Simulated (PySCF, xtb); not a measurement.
C3H7ClOSi, SMILES O=CCC[SiH2]Cl. Other conformers were not sampled.

Harmonic wavenumbers (cm⁻¹) from xtb with GFN2-xTB at its own minimum, in rising order: 77, 118, 149, 175, 208, 321, 450, 477, 615, 680, 714, 718, 770, 781, 811, 943, 961, 1089, 1107, 1182, 1270, 1313, 1351, 1426, 1478, 1767, 2279, 2325, 2802, 2928, 2969, 2983, 3004.

What does PBE0-D3(BJ)/def2-SVP (PySCF) give at its own minimum? (The exact figures need the calculation; the answer reports its results.)

68, 111, 164, 174, 226, 328, 485, 537, 635, 671, 764, 804, 817, 879, 901, 931, 1007, 1049, 1168, 1200, 1277, 1360, 1399, 1410, 1434, 1859, 2254, 2286, 2971, 3036, 3078, 3096, 3147. Paired by order, the mean absolute difference is 51 cm⁻¹ and the zero-point energies are 57.5 and 59.4 kcal/mol.
